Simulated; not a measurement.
Results of a calculation; reference values are marked as such.
Spin polarisation of the 4p3 shell in Se+. Start: [Ar] 3d10 4s2 4p(up 1.5, down 1.5); electrons of 4p are moved from spin down to spin up, other shells keep equal spins. Level of theory: non-relativistic Kohn-Sham, r2SCAN, spin-polarised, spherical densities, point nucleus; meta-GGA in the generalised Kohn-Sham scheme (a radial shooting solver on a logarithmic mesh with Libxc functionals). Estimate the energy gained and the exchange splitting at a moment of 3 Bohr magnetons.

Answer. At moment 3 the spin-polarisation energy is -2.732 eV and the 4p exchange splitting 3.875 eV, that is 1.292 eV per Bohr magneton; E = -I m^2/4 would give I = 1.214 eV.

Two timed runs behind this took 0.14 s of wall time each, on one thread (processor not recorded).
